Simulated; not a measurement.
Fe2+, 24 electrons, occupied as [Ne] 3s2 3p5 3d7 (not the ground configuration). Calculated with a radial shooting solver on a logarithmic mesh with Libxc functionals: non-relativistic Kohn-Sham, PW91, spin-polarised, spherical densities, point nucleus; open shells are filled with parallel spins first.

Local quantities along the radius. ELF = 1/(1 + alpha^2) is the electron localisation function; alpha = (tau - tau_W)/tau_unif compares the Pauli kinetic energy density with that of the uniform gas (summed over spins); -r V(r) is the screened charge that the Kohn-Sham potential of spin up presents (atomic units).

r (bohr),ELF,alpha,-r V(r)
0.001925,1.000,0.01415,25.86
0.002205,1.000,0.01443,25.83
0.002506,1.000,0.01474,25.80
0.002871,1.000,0.01512,25.77
0.003263,1.000,0.01554,25.73
0.003739,1.000,0.01607,25.69
0.004283,1.000,0.01669,25.64
0.004868,1.000,0.01739,25.58
0.005578,1.000,0.01828,25.52
0.00639,1.000,0.01936,25.44
0.007263,1.000,0.02058,25.36
0.008321,1.000,0.02218,25.26
0.009457,0.999,0.02404,25.15
0.01083,0.999,0.02650,25.02
0.01241,0.999,0.02964,24.88
0.01411,0.999,0.03343,24.72
0.01616,0.999,0.03869,24.53
0.01852,0.998,0.04575,24.32
0.02105,0.997,0.05476,24.09
0.02411,0.995,0.06807,23.82
0.02741,0.993,0.08592,23.54
0.0314,0.987,0.1137,23.21
0.03597,0.976,0.1559,22.84
0.04088,0.955,0.2171,22.46
0.04684,0.908,0.3191,22.02
0.05324,0.819,0.4696,21.56
0.06099,0.664,0.7119,21.03
0.06988,0.477,1.046,20.45
0.07942,0.342,1.388,19.86
0.09099,0.277,1.615,19.19
0.1042,0.294,1.550,18.47
0.1185,0.382,1.271,17.77
0.1357,0.533,0.9368,17.00
0.1543,0.672,0.6980,16.24
0.1768,0.772,0.5435,15.38
0.2025,0.817,0.4725,14.48
0.2302,0.817,0.4737,13.62
0.2637,0.756,0.5687,12.69
0.3021,0.589,0.8362,11.75
0.3433,0.357,1.342,10.86
0.3934,0.203,1.980,9.897
0.4471,0.196,2.023,9.025
0.5122,0.328,1.433,8.187
0.5868,0.546,0.9121,7.332
0.667,0.691,0.6681,6.543
0.7641,0.754,0.5716,5.745
0.8685,0.756,0.5679,5.063
0.995,0.714,0.6335,4.439
1.14,0.624,0.7768,3.927
1.296,0.497,1.006,3.542
1.484,0.341,1.392,3.221
1.701,0.203,1.979,2.973
1.933,0.114,2.785,2.788
2.214,0.058,4.042,2.629
2.517,0.028,5.854,2.513
2.883,0.012,9.048,2.448
3.304,0.004,14.94,2.500
3.755,0.001,26.23,2.528
4.302,0.000,54.69,2.224
4.928,0.000,132.7,2.045
5.601,0.000,352.1,2.007

On this mesh the ELF has minima near r = 0.091, 0.45 bohr, which separate the shells, and maxima near 0.20 (0.82), 0.87 (0.76).

The calculation behind this took 0.14 s (wall time) on one thread (processor not recorded).
